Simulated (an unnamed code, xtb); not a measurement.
## Relaxing a trial structure of CH6F2SiSn

The starting geometry of this gas-phase singlet has its atoms placed at random.

```xyz
11

C    -0.0185    0.9145   -2.2542
F    -0.8281    0.1070   -1.0641
F    -1.3158   -0.9798   -0.3367
Si   -0.5248    2.3022   -0.8146
Sn    0.0045    0.3201    1.3864
H     0.0713   -1.0678   -0.1607
H    -0.5128   -1.5486    1.4798
H     1.2794    0.3459   -1.9833
H     0.2168    1.0841   -0.7502
H    -1.8828   -1.3496   -0.8168
H     1.4566   -1.1630    0.9294
```

Q: One run relaxed it with r2SCAN-D4/def2-SVP. What is a likely outcome?

A: It loosens into CH4F2SiSn + H2, which stay close as a complex. Distances that change by over a tenth: F3–H10 (0.83 → 0.99 Å), Sn5–H11 (2.13 → 4.19 Å). Contacts that open: Si4–H9 (1.43 → 2.52 Å), Sn5–H6 (2.08 → 3.74 Å). Contacts that close: C1–F2 (1.65 → 1.50 Å), C1–H8 (1.44 → 1.10 Å), C1–H9 (1.53 → 1.10 Å), Si4–Sn5 (3.01 → 2.53 Å), Si4–H7 (4.48 → 1.67 Å), H6–H11 (1.77 → 0.76 Å).

The energy falls by 19.42 eV over 52 steps:

```
step  E − E(last) (eV)
   1            19.421
   7             4.338
  12             1.793
  18             1.101
  24             0.721
  29             0.506
  35             0.029
  41             0.018
  46             0.002
  52             0.000
```

Final geometry (Å):

```xyz
11

C     0.1081    0.8770   -1.4072
F    -0.2499   -0.5702   -1.5536
F    -1.5670   -1.4499    0.2198
Si    0.0525    1.7511    0.3103
Sn   -1.1380    0.1478    1.8713
H     1.1311   -2.0795   -0.0966
H    -1.5995    1.6365    0.5216
H    -0.5444    1.3708   -2.1446
H     1.1386    0.9000   -1.7944
H    -1.0461   -1.1149   -0.5543
H     1.6605   -2.5037    0.2426
```

From the same start GFN2-xTB ends elsewhere, in pieces: CH5FSiSn + FH.

From so rough a start the end depends on the optimiser's path, so another program may land elsewhere. No frequencies were run, so the end isn't proven a minimum. Atoms past krypton carry core potentials, without spin–orbit terms. Run with the unnamed code, 3.2 min on 2 threads of Arm Neoverse V2 (shared host).
